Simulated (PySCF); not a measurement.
Numbering as in the mapped SMILES `[CH:1]#[C:2][C@@H:3]([CH3:4])[N:5]([CH3:6])[C:7](=[O:8])[SiH3:9]`. Each H is labelled by its parent atom.

Rapidly exchanging positions averaged, no relativistic terms, gas phase, one conformer. GFN2-xTB geometry; shieldings: GIAO PBE0/pcSseg-1; PySCF.

References, each an isolated molecule treated in the same way: ¹³C against TMS.

Do the ¹³C shifts follow the atomic charges (in e)? Tabulate both.

Answers


```tsv
atoms	hybridisation	δ (ppm)	σ para (ppm)	Hirshfeld	IAO	Mulliken	ESP-fitted
C7	sp2	181.6	-242	+0.08	+0.17	+0.25	+0.39
C2	sp	89.3	-167	-0.04	-0.03	+0.28	-0.24
C1	sp	77.8	-149	-0.11	-0.25	-0.37	-0.34
C3	sp3	38.5	-92	+0.04	-0.03	-0.09	+0.58
C6	sp3	31.8	-93	-0.06	-0.31	-0.07	-0.38
C4	sp3	21.9	-82	-0.11	-0.42	-0.19	-0.56
```

Correlation coefficients of δ with charge over these carbons: Hirshfeld +0.63, IAO +0.81, Mulliken +0.61, ESP-fitted +0.45; with the paramagnetic shielding -0.99. With so few points, grouped by hybridisation, these coefficients are fragile. Charge is one influence among several: hybridisation and low-lying excitations act through the paramagnetic term.

Shifts are as computed. Against solution values, carbons near 30 ppm lie about +3 ppm off and those near 130 ppm about +5 ppm. Of 1309 compounds with measured shifts, 239 miss one by over three times the rms of a fit or turn the order of signals round; such compounds aren't used in these exercises.

Cost: the PBE0/pcSseg-1 NMR shielding run behind this (20 atoms in its input) took 1.7 min of wall time on one thread of Arm Neoverse N1, with a peak memory of 1 GiB. The host was shared, so the time is rough.
